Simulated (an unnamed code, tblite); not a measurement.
Cost and result up the ladder for W(SMe2)(CO)5 (C7H6O5SW) (20 atoms). Total charge 0; singlet. Geometry: PBE-D4/def2-SVP.

```csv
atom,x (Å),y (Å),z (Å)
W1,0.447,-1.009,-0.597
S2,0.355,1.457,0.228
C3,0.156,1.411,2.041
C4,-1.284,2.117,-0.227
H5,-0.695,0.762,2.323
H6,0.008,2.440,2.421
H7,1.092,0.994,2.456
H8,-2.088,1.444,0.128
H9,-1.404,3.132,0.201
H10,-1.312,2.175,-1.330
C11,0.521,-2.910,-1.232
O12,0.553,-4.018,-1.595
C13,2.202,-0.598,-1.612
O14,3.187,-0.383,-2.188
C15,-1.301,-1.378,0.421
O16,-2.292,-1.564,1.004
C17,-0.628,-0.497,-2.281
O18,-1.232,-0.213,-3.233
C19,1.546,-1.531,1.067
O20,2.168,-1.830,2.004
```

The unnamed code on 4 threads of Arm Neoverse V2 on a shared host; xTB runs through tblite. Times are rough, summed over both states, and most runs start from the orbitals of an earlier one. PBE0-D4/def2-SVP serves as the yardstick here, not as an exact answer. The other state is a triplet at its own geometry, which has other bonds, so the gap mixes isomer and spin.

In the def2 sets W takes a core potential; there is no spin–orbit coupling. The xTB rows come from tblite. Correlated methods freeze 17 core orbitals; core or outer-core shells of W are correlated, in sets that lack core-valence functions.

Second-order perturbation terms are unreliable where d shells bring near-degenerate states, and here MP2/def2-SVP lies more than 0.4 eV from the median of the functionals without such a term.

Correlated methods converge slowly with the basis, most of all in double-zeta sets.

xTB has no spin-polarisation term.

```tsv
level	functions	wall time	triplet − singlet (eV)	difference from PBE0-D4/def2-SVP (eV)	remarks
GFN1-xTB	78	–	3.00	0.60	–
GFN2-xTB	72	–	2.45	0.05	–
PBE-D4/def2-SVP	248	21 s	2.31	-0.09	–
PBE0-D4/def2-SVP	248	26 s	2.40	0.00	–
MP2/def2-SVP	248	38 s	3.14	0.74	test for broken spin undecided (singlet)
```
